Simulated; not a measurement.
Au(NCMe)(OH) (C2H4AuNO). The state is a singlet with charge 0. Geometry PBE0-D4/def2-SVP.

```xyz
9

Au   -0.628   -0.530   -2.092
N    -0.149   -0.093   -0.242
C     0.145    0.164    0.844
C     0.512    0.484    2.207
H    -0.218    0.046    2.903
H     0.529    1.575    2.347
H     1.509    0.079    2.434
O    -1.188   -1.006   -3.888
H    -0.512   -0.720   -4.513
```

In the def2 sets Au takes a core potential; there is no spin–orbit coupling. B3LYP takes the VWN-RPA correlation.

Q: Estimate the orbital energies around the gap (eV) with LDA (SPW92)/def2-TZVP, BLYP-D4/def2-TZVP, B3LYP-D4/def2-TZVP, PBE0-D4/def2-TZVP, BHLYP-D4/def2-TZVP.

A: 
```json
{"orbital": "HOMO−9", "LDA (SPW92)/def2-TZVP": "-10.64", "BLYP-D4/def2-TZVP": "-10.27", "B3LYP-D4/def2-TZVP": "-11.65", "PBE0-D4/def2-TZVP": "-11.94", "BHLYP-D4/def2-TZVP": "-13.38"}
{"orbital": "HOMO−8", "LDA (SPW92)/def2-TZVP": "-10.15", "BLYP-D4/def2-TZVP": "-9.79", "B3LYP-D4/def2-TZVP": "-11.26", "PBE0-D4/def2-TZVP": "-11.56", "BHLYP-D4/def2-TZVP": "-12.99"}
{"orbital": "HOMO−7", "LDA (SPW92)/def2-TZVP": "-10.03", "BLYP-D4/def2-TZVP": "-9.68", "B3LYP-D4/def2-TZVP": "-11.08", "PBE0-D4/def2-TZVP": "-11.36", "BHLYP-D4/def2-TZVP": "-12.73"}
{"orbital": "HOMO−6", "LDA (SPW92)/def2-TZVP": "-8.09", "BLYP-D4/def2-TZVP": "-7.67", "B3LYP-D4/def2-TZVP": "-8.94", "PBE0-D4/def2-TZVP": "-9.20", "BHLYP-D4/def2-TZVP": "-10.61"}
{"orbital": "HOMO−5", "LDA (SPW92)/def2-TZVP": "-8.00", "BLYP-D4/def2-TZVP": "-7.60", "B3LYP-D4/def2-TZVP": "-8.93", "PBE0-D4/def2-TZVP": "-9.19", "BHLYP-D4/def2-TZVP": "-10.50"}
{"orbital": "HOMO−4", "LDA (SPW92)/def2-TZVP": "-7.01", "BLYP-D4/def2-TZVP": "-6.67", "B3LYP-D4/def2-TZVP": "-8.04", "PBE0-D4/def2-TZVP": "-8.32", "BHLYP-D4/def2-TZVP": "-9.75"}
{"orbital": "HOMO−3", "LDA (SPW92)/def2-TZVP": "-7.00", "BLYP-D4/def2-TZVP": "-6.67", "B3LYP-D4/def2-TZVP": "-8.04", "PBE0-D4/def2-TZVP": "-8.32", "BHLYP-D4/def2-TZVP": "-9.75"}
{"orbital": "HOMO−2", "LDA (SPW92)/def2-TZVP": "-6.72", "BLYP-D4/def2-TZVP": "-6.38", "B3LYP-D4/def2-TZVP": "-7.57", "PBE0-D4/def2-TZVP": "-7.79", "BHLYP-D4/def2-TZVP": "-9.05"}
{"orbital": "HOMO−1", "LDA (SPW92)/def2-TZVP": "-6.10", "BLYP-D4/def2-TZVP": "-5.70", "B3LYP-D4/def2-TZVP": "-6.69", "PBE0-D4/def2-TZVP": "-6.85", "BHLYP-D4/def2-TZVP": "-7.83"}
{"orbital": "HOMO", "LDA (SPW92)/def2-TZVP": "-5.22", "BLYP-D4/def2-TZVP": "-4.87", "B3LYP-D4/def2-TZVP": "-6.07", "PBE0-D4/def2-TZVP": "-6.28", "BHLYP-D4/def2-TZVP": "-7.61"}
{"orbital": "LUMO", "LDA (SPW92)/def2-TZVP": "-1.82", "BLYP-D4/def2-TZVP": "-1.48", "B3LYP-D4/def2-TZVP": "-0.91", "PBE0-D4/def2-TZVP": "-0.66", "BHLYP-D4/def2-TZVP": "0.34"}
{"orbital": "LUMO+1", "LDA (SPW92)/def2-TZVP": "-1.74", "BLYP-D4/def2-TZVP": "-1.40", "B3LYP-D4/def2-TZVP": "-0.85", "PBE0-D4/def2-TZVP": "-0.60", "BHLYP-D4/def2-TZVP": "0.41"}
{"orbital": "LUMO+2", "LDA (SPW92)/def2-TZVP": "-0.73", "BLYP-D4/def2-TZVP": "-0.69", "B3LYP-D4/def2-TZVP": "-0.28", "PBE0-D4/def2-TZVP": "0.06", "BHLYP-D4/def2-TZVP": "0.53"}
{"orbital": "LUMO+3", "LDA (SPW92)/def2-TZVP": "-0.15", "BLYP-D4/def2-TZVP": "0.04", "B3LYP-D4/def2-TZVP": "0.64", "PBE0-D4/def2-TZVP": "0.97", "BHLYP-D4/def2-TZVP": "1.62"}
{"orbital": "LUMO+4", "LDA (SPW92)/def2-TZVP": "0.40", "BLYP-D4/def2-TZVP": "0.52", "B3LYP-D4/def2-TZVP": "0.97", "PBE0-D4/def2-TZVP": "1.26", "BHLYP-D4/def2-TZVP": "1.80"}
{"orbital": "LUMO+5", "LDA (SPW92)/def2-TZVP": "0.47", "BLYP-D4/def2-TZVP": "0.58", "B3LYP-D4/def2-TZVP": "1.00", "PBE0-D4/def2-TZVP": "1.32", "BHLYP-D4/def2-TZVP": "2.06"}
```

Cost: 5 timed runs behind this (inputs of 9 atoms) needed 1.6 to 5.5 s of wall time each (median 3.8 s), on 2 threads of Arm Neoverse V1. Among them: BLYP-D4/def2-TZVP single point, 3 s; BHLYP-D4/def2-TZVP single point, 3.8 s; B3LYP-D4/def2-TZVP single point, 4 s; PBE0-D4/def2-TZVP single point, 5.5 s. Launch command: `dft run in.yaml --threads 2 --pin off --events-out ev --progress --plain --max-ram 4352MiB`. The times give a sense of scale, and aren't a controlled comparison. The hosts were shared, and the program was a development build.
